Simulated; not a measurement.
Reactions of C2H9FSi2 (`CC([SiH3])[SiH2]F`).

Calculated with an electronic-structure code (gas phase, PBE0-D4/def2-TZVP geometries, no zero-point term in ΔE). CCSD(T)/CBS is the MP2 limit (def2-TZVPP, def2-QZVPP) plus CCSD(T) − MP2 in def2-TZVPP, frozen cores. This one scheme is used for every species. One conformer a species, not always the lowest.

(1) Order these by ΔE at CCSD(T)/CBS, lowest first. (Estimate.)
A. `CC([SiH3])[SiH2]F` + `CCF` → `CC(F)[SiH2]F` + `CC[SiH3]`
B. `CC([SiH3])[SiH2]F` + CH₃SH → `CS[SiH3]` + `CC[SiH2]F`
C. `CC([SiH3])[SiH2]F` + `O[SiH2][SiH3]` → `F[SiH2]O[SiH2][SiH3]` + `CC[SiH3]`
D. `CC([SiH3])[SiH2]F` + `CN[SiH2]F` → `CN([SiH2]F)[SiH2]F` + `CC[SiH3]`

Largest T1 diagnostic: 0.012, for `F[SiH2]O[SiH2][SiH3]`.

Answers

(1) C (-1.29 eV), D (-0.68 eV), B (-0.58 eV), A (+0.32 eV).

Wall times of runs on species here: PBE0-D4/def2-TZVP vibrational analysis (7 runs), 7.5 s to 3.2 min each. They ran on 2 to 4 threads of various AMD EPYC, Arm Neoverse and Intel Xeon processors (where recorded), plus one NVIDIA H100 GPU for one of the runs. Some shared hosts and GPUs; development build.
